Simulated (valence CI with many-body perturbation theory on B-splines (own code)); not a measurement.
# Sensitivity of CI+MBPT for Bk LXV

Computed by configuration interaction combined with many-body perturbation theory (CI+MBPT): five valence electrons over a frozen Dirac-Fock core [Ar] 3d10, a basis of 6 s, 6 p, 5 d, 3 f, 1 g functions for each j, with the one-electron correlation potential Σ1, the two-electron term Σ2, the three-electron term Σ3, Breit, model QED; selected CI, second order for the rest, scaled by the run's own slope (own B-spline code, finite nucleus).

No measured spectrum was set against this ion. As an estimate, large intervals hold to a few tenths of a per cent, small ones and those within an open d or f shell to about a per cent. Among the levels kept, up to 410 cm⁻¹ of a level comes from second order outside the variational space, and about a tenth of that is noise between levels of different J, which matters for small intervals.

The reference run has the lowest level (4s^2 4p1/2^2 4p3/2) J=3/2 and an ionisation energy of 4446.78 eV. Its largest variational space holds 10000 state functions.

Levels are named by their leading jj configuration (3d3/2^4 stands for four electrons in 3d with j = 3/2), which in mixed levels can hold well under half, so a name can repeat and another be missing. Letters in brackets count levels of one name in rising energy.

Changed runs:
A. natural orbitals for correlation on → off; scale of Σ1 1 → 0; scale of Σ2 1 → 0; three-electron term on → off
B. hole-hole ladder in Σ2 on → off
C. highest l in the core sums 6 → 3
D. logarithmic knot step 0.27 → 0.8 (bad on purpose)

Excitation energies of the reference run in cm⁻¹, and shifts in cm⁻¹:

```
                             Level  Reference       A       B       C      D
        (4s^2 4p1/2^2 4d3/2) J=3/2    1929380   +5505     -29    -381   -890
        (4s^2 4p1/2^2 4d5/2) J=5/2    2687810   +7982     -36    +229   -874
        (4s^2 4p1/2 4p3/2^2) J=3/2    3267620   -9592    -137    +883  +1348
        (4s^2 4p1/2 4p3/2^2) J=5/2    3329310   -8446     -93   +1140  +1333
        (4s^2 4p1/2 4p3/2^2) J=1/2    3412050   -7045     -11   +1420  +1325
        (4s 4p1/2^2 4p3/2^2) J=5/2    4598660   -7265    -109    +851   -248
        (4s 4p1/2^2 4p3/2^2) J=1/2    4781670   -3054     +17   +1227   -247
        (4s^2 4p1/2^2 4f5/2) J=5/2    4790170  +10588    -337  +11349   -939
        (4s 4p1/2^2 4p3/2^2) J=3/2    4796830    -953     -32    +835   -210
        (4s^2 4p1/2^2 4f7/2) J=7/2    5023650   +9322    -338  +11667   -944
(4s^2 4p1/2 4p3/2 4d3/2) J=5/2 [a]    5182770   -4555    -173    +562   +443
(4s^2 4p1/2 4p3/2 4d3/2) J=3/2 [a]    5193780   -3750    -173    +578   +437
            Ionisation energy (eV)    4446.78   -2.14  -0.042   +0.58  -0.12
```

Time and hardware: 5 timed runs behind this took 28 to 38 s of wall time each (median 33 s), on one thread of Arm Neoverse V1. The hosts were shared, so the times are rough.
